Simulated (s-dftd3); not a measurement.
C3H7Se, charge -1, singlet, at a GFN2-xTB geometry (a state made from the parent by changing its charge); D3(bj) for r2scan (s-dftd3).

Here is a job for s-dftd3.
```
$ s-dftd3 mol.xyz --bj r2scan --json dftd3.json --noedisp --grad

# file mol.xyz
11

C     -0.60067683    -1.59992998     1.03991767
C      0.33862796    -0.43063257     0.81747139
C      1.73280627    -0.89550214     0.44438238
Se    -0.38047980     0.76682517    -0.58379443
H     -0.23341993    -2.23811967     1.84917560
H     -0.67734157    -2.19179644     0.12915845
H     -1.59536674    -1.24037462     1.29536292
H      0.38319247     0.18624640     1.72176246
H      2.15529599    -1.51701824     1.23954418
H      1.69574969    -1.47541176    -0.47648536
H      2.38365884    -0.03919325     0.27986375
```

What the program printed (banner, timings and long lists left out):

```
-----------------------------------
 s i m p l e   D F T - D 3  v1.4.0
-----------------------------------

Rational (Becke-Johnson) damping: r2scan-D3(BJ)
---------------------
  s6         1.0000
  s8         0.7898
  s9         0.0000
  a1         0.4948
  a2         5.7308
 alp        14.0000
--------------------

Dispersion energy:      -2.4055716203978E-03 Eh

Gradient norm:           8.9370204977564E-05 Eh/a0
--------------------------------------------------
     #    Z           dE/dx      dE/dy      dE/dz
--------------------------------------------------
     1    6 C    -1.340E-05 -8.325E-06  5.359E-06
     2    6 C    -4.485E-07  2.782E-06  1.533E-06
     3    6 C     1.649E-05  7.005E-07 -2.272E-06
     4   34 Se   -2.294E-05  4.886E-05 -3.209E-05
     5    1 H    -9.218E-06 -1.956E-05  1.626E-05
     6    1 H    -1.272E-05 -1.461E-05 -2.845E-08
     7    1 H    -2.166E-05 -7.286E-06  8.826E-06
     8    1 H    -6.252E-07  6.254E-06  4.948E-06
     9    1 H     2.412E-05 -9.496E-06  7.751E-06
    10    1 H     1.690E-05 -5.668E-06 -7.589E-06
    11    1 H     2.351E-05  6.348E-06 -2.700E-06
--------------------------------------------------

Virial:
--------------------------------------------------
      component           x          y          z
--------------------------------------------------
          x       4.289E-04  3.974E-06 -2.454E-05
          y       3.974E-06  2.976E-04 -1.486E-04
          z      -2.454E-05 -1.486E-04  1.645E-04
--------------------------------------------------

[Info] JSON dump of results written to 'dftd3.json'
```
